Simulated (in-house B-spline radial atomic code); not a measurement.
PBE excitations of neutral nobelium

Method: PBE. Computed with an all-electron radial atomic-structure program (B-spline basis): linear response of the closed shell [Rn] 5f14 7s2 with the functional's adiabatic kernel; scalar-relativistic (spin-free one-electron X2C), finite nucleus, no spin-orbit coupling, no double excitations, S, P, D and F terms only; shells from n = 5 respond. Only terms of natural parity with L up to 3 were computed.

Spin-orbit coupling is strong here, so these LS terms don't match observed levels.

The program warns: unstable towards triplet excitations of multipole 2.

Command:
```bash
python run_td.py task.json out
```
Settings (radii: box in bohr, nucleus in fm):
```
Z                        102
electrons                102
configuration            [Rn] 5f14 7s2
hamiltonian              x2c
method                   pbe,pbe
box_radius               4
wall_radius              4
rms_radius               5.89892
intervals                64
```

Time taken, with all properties: 2.3 s on 1 thread of Arm Neoverse N1 (shared host).

Confined states, up to the first strongly mixed one, which can leave gaps near the end. Labels give the largest channel, * marks a mixed state, and oscillator strengths are full-response dipole values. Semilocal kernels can invert the small singlet-triplet splittings of Rydberg terms. Energies in eV:

| state | full response | Tamm-Dancoff | oscillator strength |
| --- | --- | --- | --- |
| 7s → 6d 3D | imaginary | 0.432 | - |
| 7s → 6d 1D | ? | ? | - |
| 5f → 6d 3P | ? | ? | - |
| 5f → 6d 3F | 7.744 | 7.777 | - |
| 5f → 6d 1F | 8.391 | 8.414 | - |
| 5f → 6d 1P | 9.573 | 9.957 | 0.0369 |
| 7s → 7p 3P | 12.058 | 12.121 | - |
| 7s → 7p 1P | 14.416 | 14.927 | 2.14 |
| 5f → 7p 3D | 19.566 | 19.587 | - |
| 5f → 7p 1D | 20.338 | 20.375 | - |

Question: Where does 5f → 6d 3P lie?

Answer: At 7.390 eV in full response, 7.469 eV in Tamm-Dancoff.

Question: Where does 7s → 6d 1D lie?

Answer: At 1.825 eV in full response, 1.976 eV in Tamm-Dancoff.

Question: How large is the singlet-triplet splitting of 7s → 6d (D terms) in Tamm-Dancoff?

Answer: 1.54 eV, from the unrounded values.
